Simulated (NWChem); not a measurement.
```tsv
	SMILES	formula	geometry optimised at
A	Cl[SiH](Cl)C	CH4Cl2Si	PBE0/def2-SVP
B	[F][GaH][NH2]	GaNH3F	PBE0/def2-SVP
C	[F][InH2]	InH2F	PBE0/def2-SVP
D	[NH2][InH][F]	InNH3F	PBE0/def2-SVP
```

Question: Rank by vertical ionisation energy (ΔSCF), lowest first, as NWChem gives it at PBE/def2-SVP; def2 core potentials past Kr. Flexible species stand in one conformer each, which need not be the lowest.

Answer: D (9.49 eV), B (10.01 eV), A (10.30 eV), C (10.56 eV)
